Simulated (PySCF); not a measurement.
Structure problem from calculated spectra and properties.

Formula: C2H2BrF.

| Quantity | Value |
| --- | --- |
| UV, strongest line | among the 10 lowest singlet transitions: S2 at 6.53 eV (190 nm, f = 0.242) [TDDFT CAM-B3LYP/def2-SVPD] |
| 13C NMR | chemical shifts (computed TMS as zero) by class: 162.6 (1 C), 112.9 (1 C) ppm [GIAO PBE0/pcSseg-1] |
| Valence photoelectron | vertical ionisation energy: 9.79 eV [ΔSCF CAM-B3LYP/def2-SVPD] |
| XPS | C1s 292.0, C1s 293.3, F1s 693.6 eV [ΔSCF SCAN, pcX-2 on the ionised atom, pcseg-1 elsewhere, spin-free X2C] |
| Rotational structure | rotational constants A, B, C: 53.035, 1.662, 1.611 GHz [PBE0-D3(BJ)/def2-SVP] |
| 1H NMR | chemical shifts (computed TMS as zero) by class: 6.96 (1 H), 6.00 (1 H) ppm [GIAO PBE0/pcSseg-1] |

The electronic properties come from PySCF, for the isolated species, density fitting. Levels stand in brackets. Geometry: PBE0-D3(BJ)/def2-SVP; no solvent, vibrations or thermal averaging. Relativistic effects, spin–orbit coupling among them, are left out (core-ionisation runs apart) although an element past zinc is present. Each NMR value is the plain mean over a class of atoms that symmetry, rotation or inversion makes alike.

**Question.** Give a SMILES that accounts for the data.

**Answer.** Numbering: `[F:1]/[CH:2]=[CH:3]/[Br:4]`. Its formula, C2H2BrF, gives 1 degree of unsaturation: 0 rings and 1 π bond in the structure found. 2 carbons fall into 2 classes; from least to most shielded: vinylic C–F carbon [C2] (162.6 ppm), alkene CH carbon [C3] (112.9 ppm). Hydrogen classes from least to most shielded: 1 H on a vinylic C–F carbon, C2 (6.96 ppm), 1 H on an alkene CH carbon, C3 (6.00 ppm). The core levels belong to: C1s 292.0 eV, alkene CH carbon [C3]; C1s 293.3 eV, vinylic C–F carbon [C2]; F1s 693.6 eV, vinyl fluorine [F1]. No core level of Br was computed. The first electron is taken from the HOMO, whose largest Löwdin shares are 0.42 on the vinyl bromine, 0.24 on the alkene CH carbon, 0.21 on the vinylic C–F carbon and 0.10 on the vinyl fluorine. The optimised geometry has point group Cs and is an asymmetric top. Structure: `F/C=C/Br`. Computed isomers that give other values at the same levels: `C=C(F)Br` (rotational constant A: 10.717 GHz; this holds for the one conformer computed). The assignments are read from this structure; whether some other isomer fits the data as well wasn't checked. NMR values of atoms bound to Br lack the spin–orbit term that these neighbours bring.

Timing: 5 timed runs behind this (inputs of 6 atoms) needed 5.5 to 18 s of wall time each (median 15 s), on one thread of Arm Neoverse V1 (where recorded). Among them: PBE0/pcSseg-1 NMR shielding, 5.5 s; TDDFT CAM-B3LYP/def2-SVPD, 15 s; PBE0-D3(BJ)/def2-SVP geometry optimisation (2 runs), 15 to 18 s each. The times give a sense of scale, and aren't a controlled comparison. Some hosts were shared with other jobs.
